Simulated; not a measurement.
Reactions of `F[SiH](F)[SiH3]`.

Calculated with an electronic-structure code (gas phase, PBE0-D4/def2-TZVP geometries, no zero-point term in ΔE). CCSD(T)/CBS is the MP2 limit (def2-TZVPP, def2-QZVPP) plus CCSD(T) − MP2 in def2-TZVPP, frozen cores. This one scheme is used for every species, atoms too. No spin–orbit coupling; open shells (•) take unrestricted orbitals. Spin–orbit coupling would lower the free atoms: a little for F. For Se outer-core shells are correlated without core-valence functions, so the limit isn't a true one: a few kJ/mol of doubt a bond, and 10 to 20 or more in all where bonds break to atoms. Scalar relativity is left out up to krypton. Each species was taken in one conformer, which may not be the lowest.

Problem. Order these by ΔE at CCSD(T)/CBS, lowest first. (An estimate is asked.)
A. `F[SiH](F)[SiH3]` + `BSCO` → `B[Si](F)(F)[SiH3]` + `OCS`
B. `F[SiH](F)[SiH3]` + `N=C(O)[SiH2][SeH]` → `N=C(O)[SiH2][SiH3]` + `F[SiH](F)[SeH]`
C. `F[SiH](F)[SiH3]` + NH₃ → `N[SiH](F)F` + SiH₄
D. `F[SiH](F)[SiH3]` + `OB(Cl)CF` → `FCB(Cl)O[SiH3]` + `F[SiH2]F`
E. `F[SiH](F)[SiH3]` + `OBN[SiH3]` → `O[SiH](F)[SiH3]` + `FBN[SiH3]`
F. `F[SiH](F)[SiH3]` → F• + `F[SiH][SiH3]`•
G. `F[SiH](F)[SiH3]` → `F[SiH2][SiH2]F`

Solution. D (-1.16 eV), C (-0.93 eV), B (-0.31 eV), E (+0.25 eV), G (+0.34 eV), A (+1.48 eV), F (+6.89 eV).

Largest T1 diagnostic: 0.015, for `F[SiH][SiH3]`•.

Wall-clock times of runs on species here (4 to 12 atoms): PBE0-D4/def2-TZVPP single point (18 runs), 0.45 to 4.7 s each; PBE0-D4/def2-TZVP vibrational analysis (14 runs), 4.1 s to 5 min each. They ran on 2 to 4 threads of various AMD EPYC, Arm Neoverse and Intel Xeon processors (where recorded). Some hosts were shared, and the program was a development build.
